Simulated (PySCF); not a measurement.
Compound: (Et2Ga-mu-SMe)2, C10H26Ga2S2.
Structure used (PBE0-D3(BJ)/def2-SVP), in Å, numbered top down from 1:
```
atom  x, y, z in Å
Ga1    0.574   -0.508    1.338
C2    -0.057   -2.242    2.054
C3     0.635   -3.452    1.433
C4     2.244    0.426    1.864
C5     3.463   -0.494    1.845
S6     0.549   -0.701   -1.076
C7     1.849    0.465   -1.590
Ga8   -1.443    0.666   -0.971
C9    -1.124    2.358   -1.954
C10   -1.046    2.150   -3.464
C11   -2.965   -0.565   -1.246
C12   -2.969   -1.812   -0.371
S13   -1.255    1.059    1.405
C14   -0.416    2.674    1.475
H15   -1.147   -2.308    1.918
H16    0.110   -2.216    3.146
H17    0.266   -4.403    1.853
H18    1.725   -3.430    1.593
H19    0.477   -3.493    0.344
H20    2.084    0.826    2.880
H21    2.414    1.306    1.221
H22    4.386    0.023    2.158
H23    3.651   -0.911    0.842
H24    3.332   -1.356    2.520
H25    2.816    0.112   -1.210
H26    1.662    1.479   -1.217
H27    1.883    0.487   -2.687
H28   -0.215    2.859   -1.585
H29   -1.959    3.035   -1.703
H30   -0.896    3.096   -4.011
H31   -1.966    1.691   -3.861
H32   -0.215    1.482   -3.744
H33   -3.889    0.019   -1.092
H34   -2.960   -0.842   -2.315
H35   -3.027   -1.555    0.699
H36   -2.055   -2.412   -0.510
H37   -3.824   -2.474   -0.589
H38   -1.125    3.453    1.167
H39    0.465    2.708    0.822
H40   -0.103    2.861    2.510
```

Definitions: NICS(0) = −σiso at the ring centroid; NICS(1) = −σiso and NICS(1)zz = −σzz at ±1 Å along the ring normal z. Level: GIAO PBE0/pcSseg-1 (pcSseg-2 on Ga) (PySCF, non-relativistic, gas phase) on the PBE0-D3(BJ)/def2-SVP geometry, one conformer. Spin–orbit coupling is left out although an atom past zinc is present.

Ring bond lengths (Å), with Mayer bond orders in brackets: Ga1–S6 2.421 (0.61), S6–Ga8 2.418 (0.63), Ga8–S13 2.415 (0.63), S13–Ga1 2.409 (0.63).

**Question.** Give the NICS values of each ring in ppm.

**Answer.** 
| ring | type | NICS(0) | NICS(1), two faces | NICS(1)zz, two faces | rms pucker (Å) | centre to ring atoms, mean (Å) |
| --- | --- | --- | --- | --- | --- | --- |
| Ga1–S6–Ga8–S13 | 4-membered ring with 2 Ga and 2 S | -4.5 | -1.0 / -2.3 | 6.8 / 1.1 | 0.07 | 1.71 |

**Question.** What can be read from them?

**Answer.** 
- Ga1–S6–Ga8–S13: mean NICS(1)zz 3.9 ppm, deshielded. Ga1, Ga8 have four or more neighbours, so the value isn't read as a sign of a π ring current. The two faces differ by 5.7 ppm, so no symmetry operation interchanges them.

**Question.** What is the mean of the two in-plane components of NICS at the first NICS(1) probe listed for ring Ga1–S6–Ga8–S13, 1 Å off the ring?

**Answer.** The isotropic value is a third of the trace: (3 × -1.0 − (6.8))/2 = -4.9 ppm.

Run time: the PBE0/pcSseg-1 Ga:pcSseg-2 NMR shielding run behind this (40 atoms in its input) needed 3.5 min (wall time) on 2 threads of Intel Xeon 6975P-C, with a peak memory of 5 GiB. The host was shared, so the time is rough.
